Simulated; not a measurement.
## Energy profile

The step: C₃H₉Al ([CH3][Al]([CH3])[CH3]) + HCl → C₂H₆AlCl ([CH3][Al]([CH3])[Cl]) + CH₄; bonds formed: Al1–Cl6, C2–H5; bonds broken: Al1–C2, H5–Cl6 (atoms numbered as in the saddle structure below).

```xyz
15
angstrom
Al -0.1732 0.0534 -0.1252
C 1.4108 -0.4907 1.0250
C 0.0470 -0.2993 -2.0317
C -1.8847 0.1145 0.8106
H 1.2581 1.2113 0.6889
Cl 0.7821 2.4107 0.1882
H 1.4589 -0.2026 2.0789
H 2.4179 -0.4563 0.6000
H 1.1400 -1.5588 1.0379
H -0.1126 -1.3606 -2.2521
H -0.6729 0.2623 -2.6338
H 1.0488 -0.0425 -2.3853
H -2.6158 0.7265 0.2742
H -1.7888 0.5211 1.8212
H -2.3155 -0.8889 0.9032
```

Electronic energies by CCSD(T) at an estimated basis limit (MP2 extrapolated from triple and quadruple zeta, plus CCSD(T) − MP2 in triple zeta), on PBE0-D4/def2-TZVP structures; C$_{3}$H$_{10}$AlCl, singlet; no counterpoise correction. Basis: def2-TZVPP and def2-QZVPP; cores frozen in the correlated methods. Extrapolation: Hartree–Fock as exp(−7.88 √X), correlation as X^−2.97.

(1) Give the profile in kcal/mol, counted from the separated reactants. (To be estimated.)

No T1 diagnostic of these runs exceeds 0.010. The end structure is not quite a true minimum (one mode of 55i cm⁻¹).

## Answers

(1) By the calculation:
```tsv
point	kcal/mol
separated: C$_{3}$H$_{9}$Al (linked as [CH3][Al]([CH3])[CH3]; Al1, C2, C3, C4, H7, H8, H9, H10, H11, H12, H13, H14, H15; singlet) + HCl (H5, Cl6; singlet)	0.00
start structure	-5.63
saddle	0.17
end structure	-47.12
separated: C$_{2}$H$_{6}$AlCl (linked as [CH3][Al]([CH3])[Cl]; Al1, C3, C4, Cl6, H10, H11, H12, H13, H14, H15; singlet) + CH$_{4}$ (C2, H5, H7, H8, H9; singlet)	-44.52
```

Hydrogen chloride, the by-product of chloride precursors, can attack films and sites by steps of this kind.

For scale, one of the runs: CCSD(T)/def2-TZVPP, 317 basis functions, launched by `dft run in.yaml --threads 8 --pin off --events-out ev --progress --plain --max-ram 19148MiB`. The run took 4.2 min on 8 CPU threads of an Arm Neoverse V1 (shared host), with 12 GiB of host memory at its peak.
